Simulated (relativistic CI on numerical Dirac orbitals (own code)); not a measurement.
Method of calculation: Dirac-Coulomb-Breit CI, separate exchange-only KLI orbitals for each configuration, QED by a radiative potential, unscaled Slater integrals (own radial code, finite nucleus).

The strongest absorption lines from the ground level of an ion, among the configurations computed and to levels below about 151 eV (vacuum wavelength in nm, gf): 8.7430 (5.4), 9.0634 (1.8), 9.3807 (1.9), 9.4769 (2.2), 12.257 (3.7), 12.271 (1.9), 14.890 (10), 16.008 (3.8).

**Question.** Which ion is it?
A. Lv XVIII
B. Lv XVI
C. Cn XII
D. Og XVIII

**Answer.** B. Lv XVI has 101 electrons and the ground level 5f14 6s2 6p6 6d 2D_3/2; the strongest line goes to 5f14 6s2 6p6 6f 2F°_5/2. The pattern of lines fixes the number of electrons, and along that sequence the line energies rise steadily with the charge (about as its square where n changes within one kind of shell, about linearly where n is kept but much faster in heavy ions where fine structure, which grows about as Z⁴, sets the gap, and irregularly where shells cross), which fixes Z. Configurations outside the model, such as inner-shell arrays, can give stronger lines. At this charge energies of transitions that change n are usually good to better than 1 %, and those within a shell (Δn = 0) to a few per cent. Levels and lines within the n = 5 or 6 shells can be off by up to 10 % or somewhat more, and those that change n by about 2 %, since core polarisation is missing.

LS names give the leading component of a level, which can be under half, so a name can repeat, a term be missing and a line seem to break the LS rules.

The run behind this took 2.9 s on one thread of Arm Neoverse N1. The host was shared, so the time is rough.
